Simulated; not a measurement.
Neutral radium, [Rn] 7s2. All-electron calculation, non-relativistic Kohn-Sham, exchange-only LDA, spin-polarised, spherical densities, point nucleus. Program: a radial shooting solver on a logarithmic mesh with Libxc functionals. Every spin shell is full or empty, so the densities are truly spherical. Functionals are evaluated on that one density, not self-consistently. Rank these exchange functionals by their error against the exact value of the orbitals, and give that value: LDA, PBE, RPBE, PW91, EV93, APBE, TPSS, revTPSS, r2SCAN, MS2, Tao-Mo.

Answer. Exact: -401.127 hartree. From best to worst, with 100 (|E| - |E exact|)/|E exact| (equal figures are ties): PW91 +0.01, APBE +0.19, r2SCAN -0.24, RPBE -0.26, PBE -0.37, TPSS -0.49, EV93 -0.58, MS2 -0.70, Tao-Mo -0.87, revTPSS -0.93, LDA -3.68.

The run behind this took 0.42 s on one thread (processor not recorded).
